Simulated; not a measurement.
Consider the formal exchange of groups at a Zn–Se bond: `[CH3][Zn][Se]C(F)(F)F` + `COC=N` → `[CH3][Zn][O]C=N` + `C[Se]C(F)(F)F`.

Program: an electronic-structure code. Geometries: PBE0-D4/def2-TZVP. ΔE: electronic, gas phase. CCSD(T)/CBS is the MP2 limit (def2-TZVPP, def2-QZVPP) plus CCSD(T) − MP2 in def2-TZVPP, frozen cores. Functionals use def2-TZVPP. B3LYP here is the variant with VWN-RPA as its local correlation; programs differ in this. HSE06 is defined as in plane-wave codes. For Se outer-core shells are correlated without core-valence functions, which leaves a few kJ/mol of doubt a bond. Scalar relativity is left out up to krypton. One conformer a species, not always the lowest.

```csv
level,ΔE (kcal/mol)
PBE-D4,5.4
PBE0-D4,7.0
B3LYP-D4,5.8
PBE-QIDH,6.3
r2SCAN,5.6
HSE06,7.0
CAM-B3LYP,6.2
CCSD(T)/def2-TZVPP,4.3
```

(1) What does CCSD(T)/CBS give? (Best estimate.)

Largest T1 diagnostic among the species: 0.016.

## Answers

(1) The program gave: +5.6 kcal/mol. The listed levels differ from it by -0.2, 1.4, 0.2, 0.7, 0.0, 1.4, 0.6, -1.3 kcal/mol.

From PBE to PBE0 (25 % exact exchange), in def2-TZVPP and without D4, ΔE moves by +1.6 kcal/mol. Leaving LDA and LC-ωPBE aside and taking each functional with its dispersion term where it has one, the values, not all of them listed here, spread over 3.4 kcal/mol, from BLYP-D4 to BHLYP-D4. LDA lies +1.7 kcal/mol from PBE without D4. At CCSD(T), def2-SVP lies +2.5 kcal/mol from the extrapolated value and def2-TZVPP −1.3 kcal/mol.

Wall-clock times of runs on species here (9 to 10 atoms): BLYP-D4/def2-TZVPP single point (4 runs), 2 to 6 s each; BHLYP-D4/def2-TZVPP single point (4 runs), 2.6 to 17 s each; MP2/def2-QZVPP single point (2 runs), 20 to 24 s each; CCSD(T)/def2-TZVPP single point (2 runs), 76 s to 5.6 min each. They ran on 2 to 4 threads of Arm Neoverse V1 or Arm Neoverse V2 (where recorded). Some hosts were shared with other jobs. The program was a development build.
